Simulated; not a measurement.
`OB(O)c1ccsc1` → B• + 4 C• + 5 H• + 2 O• + S•  (atomization)

Isolated molecules relaxed with PBE0-D4/def2-TZVP; ΔE leaves out vibrations. CCSD(T)/CBS adds triple-zeta CCSD(T) − MP2 to the extrapolated MP2 energy (def2 sets, frozen cores). This one scheme is used for every species, atoms too. Functionals use def2-TZVPP. B3LYP here is the variant with VWN-RPA as its local correlation; programs differ in this. No spin–orbit coupling; open shells (•) take unrestricted orbitals. Spin–orbit coupling would lower the free atoms: a little for B, C, O, S. Each species was taken in one conformer, which may not be the lowest.

| level | ΔE (kcal/mol) | difference from CCSD(T)/CBS |
| --- | --- | --- |
| PBE-D4 | 1497.2 | 58.6 |
| r2SCAN-D4 | 1455.9 | 17.3 |
| PBE0-D4 | 1460.2 | 21.6 |
| B3LYP-D4 | 1439.4 | 0.8 |
| ωB97X-V | 1441.5 | 2.9 |
| ωB97M-V | 1448.3 | 9.7 |
| B2PLYP | 1429.1 | -9.5 |
| PBE | 1488.5 | 49.9 |
| r2SCAN | 1453.7 | 15.1 |
| PBE0 | 1452.8 | 14.2 |
| B3LYP | 1425.4 | -13.2 |
| HF/def2-TZVPP | 1035.0 | -403.6 |
| MP2/def2-TZVPP | 1453.7 | 15.1 |
| SCS-MP2/def2-TZVPP | 1425.4 | -13.2 |
| CCSD/def2-TZVPP | 1369.1 | -69.5 |
| CCSD(T)/def2-TZVPP | 1399.8 | -38.8 |
| HF/def2-QZVPP | 1036.6 | -402.0 |
| MP2/def2-QZVPP | 1476.6 | 38.0 |
| SCS-MP2/def2-QZVPP | 1450.7 | 12.1 |
| HF/CBS(def2) | 1036.9 | -401.7 |
| MP2/CBS(def2) | 1492.5 | 53.9 |
| CCSD/CBS(def2) | 1407.9 | -30.7 |
| CCSD(T)/CBS | 1438.6 | 0 |

Largest T1 diagnostic among the species: 0.014.

The D4 term adds +14.0 kcal/mol with B3LYP and +7.4 kcal/mol with PBE0; it sums over pairs of atoms, weighted by their polarisabilities, and B3LYP, whose exchange is more repulsive, gets the larger term. From PBE to PBE0 (25 % exact exchange), in def2-TZVPP and without D4, ΔE moves by −35.7 kcal/mol: exact exchange takes away binding that semilocal exchange gives to molecules. In def2-TZVPP, CCSD(T) changes the Hartree–Fock value by +364.8 kcal/mol (the triples alone add +30.7 kcal/mol) and MP2 changes it by +418.7 kcal/mol; breaking electron pairs costs correlation energy, which Hartree–Fock lacks.

For atomizations the MP2-based limit and the directly extrapolated one differ by several kJ/mol either way, and by 10 to 25 for some Ge, Se and Sn compounds, so smaller differences from it don't rank the levels.

Wall times of runs on species here (13 atoms): PBE-D4/def2-TZVPP single point, 3.5 s; r2SCAN-D4/def2-TZVPP single point, 4.1 s; B3LYP-D4/def2-TZVPP single point, 5.5 s; wB97X-V/def2-TZVPP single point, 6.5 s; wB97M-V/def2-TZVPP single point, 8.5 s; PBE0-D4/def2-TZVP relaxation, 23 s. They ran on one NVIDIA H100 GPU, with 2 threads of AMD EPYC 7R13. The hosts and some GPUs were shared, and the program was a development build.
